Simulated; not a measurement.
Results of a calculation; reference values are marked as such.
The lawrencium ion Lr+, 102 electrons, occupied as [Xe] 4f14 5d10 5f14 6s1.75 6p6 7s2 6f0.25 (fractional occupations, a model configuration).

Code: a radial shooting solver on a logarithmic mesh with Libxc functionals. Model: scalar-relativistic Kohn-Sham, LDA (Slater exchange, Perdew-Wang correlation), spin-polarised, spherical densities, finite nucleus; open shells are filled with parallel spins first (spin-orbit coupling, left out, can overturn this in heavy ions); Fermi nuclear charge, rms radius 5.95 fm (estimated from 0.836 A^(1/3) + 0.57 fm).

Energy parts (eV):
| part | energy |
|---|---|
| total | -1019700.60 |
| kinetic | 1267031.97 |
| electron-nucleus | -2643524.37 |
| Hartree | 372140.30 |
| exchange-correlation | -15348.50 |

Orbitals (lengths in bohr, moments of r in powers of bohr; r(90%) holds 90 % of the orbital's charge):
orbital  occ.  eigenvalue (eV)   <1/r>  r(90%)
1s up       1        -153649.0   152.9  0.0215
1s down     1        -153648.9   152.9  0.0215
2s up       1        -30074.31   36.12  0.0754
2s down     1        -30074.29   36.12  0.0754
2p up       3        -23836.32   27.98  0.0761
2p down     3        -23836.30   27.98  0.0761
3s up       1        -7864.509   13.13   0.183
3s down     1        -7864.494   13.13   0.183
3p up       3        -6175.663   10.89   0.196
3p down     3        -6175.649   10.89   0.196
3d up       5        -4958.756   9.951   0.186
3d down     5        -4958.741   9.951   0.186
4s up       1        -2136.673   5.760   0.380
4s down     1        -2136.652   5.760   0.380
4p up       3        -1587.727   4.886   0.421
4p down     3        -1587.703   4.886   0.421
4d up       5        -1124.252   4.400   0.444
4d down     5        -1124.227   4.400   0.444
4f up       7        -664.3157   4.059   0.443
4f down     7        -664.2913   4.059   0.443
5s up       1        -508.7885   2.691   0.753
5s down     1        -508.7469   2.691   0.753
5p up       3        -330.3886   2.263   0.866
5p down     3        -330.3372   2.263   0.866
5d up       5        -169.1297   1.905    1.02
5d down     5        -169.0521   1.905    1.02
6s up       1         -81.9085   1.141    1.66
6s down  0.75         -81.7331   1.141    1.66
6p up       3         -40.6865  0.8674    2.16
6p down     3         -40.5483  0.8666    2.16
5f up       7         -22.8939   1.352    1.56
5f down     7         -22.7700   1.352    1.56
7s up       1         -13.1136  0.4074    4.43
7s down     1         -13.0911  0.4074    4.43
6f up    0.25          -1.8119  0.1091    15.5
6f down     0          -1.7198  0.1079    15.9

The highest occupied level is 6f up at -1.812 eV. The density falls to 0.001 e/bohr^3 at r = 4.49 bohr. Summed over all electrons, <r^2> = 99.15 bohr^2, which gives a Langevin (diamagnetic) susceptibility term of -78.5 x 10^-6 cm^3/mol. Spin moment in Bohr magnetons: 0.5. The electron density at the nucleus is 1.773e+07 e/bohr^3 (large components only).

Time and hardware: the calculation behind this took 0.36 s of wall time on one thread (processor not recorded).
